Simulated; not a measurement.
The numbers below are computed, except where a source is named.
Coulomb parameter of the 6d shell of the dubnium ion Db2+ in the model configuration [Rn] 5f14 6d2 7s1, as a second difference U = [E(n + 0.25) + E(n - 0.25) - 2 E(n)] / (0.25)^2 with all orbitals relaxed. "Bare": the charge of the atom changes with n. "Screened": the 7s shell takes up the change at fixed total charge, which measures U(6d,6d) + U(7s,7s) - 2 U(6d,7s). Level of theory: Dirac Kohn-Sham, PBEsol, spin-unpolarised, spherical densities, point nucleus; open shells are shared between the two j in proportion to 2j + 1 (a radial shooting solver on a logarithmic mesh with Libxc functionals).

| case | configuration | E - E(n) (eV) |
|---|---|---|
| start | [Rn] 5f14 6d2 7s1 | 0.000 |
| bare +0.25 | [Rn] 5f14 6d2.25 7s1 | -4.382 |
| bare -0.25 | [Rn] 5f14 6d1.75 7s1 | 4.974 |
| screened +0.25 | [Rn] 5f14 6d2.25 7s0.75 | 0.522 |
| screened -0.25 | [Rn] 5f14 6d1.75 7s1.25 | -0.502 |

U(bare) = 9.476 eV, U(screened by 7s) = 0.317 eV.

Cost: 5 timed runs behind this took 0.32 to 0.33 s of wall time each (median 0.32 s), on one thread (processor not recorded).
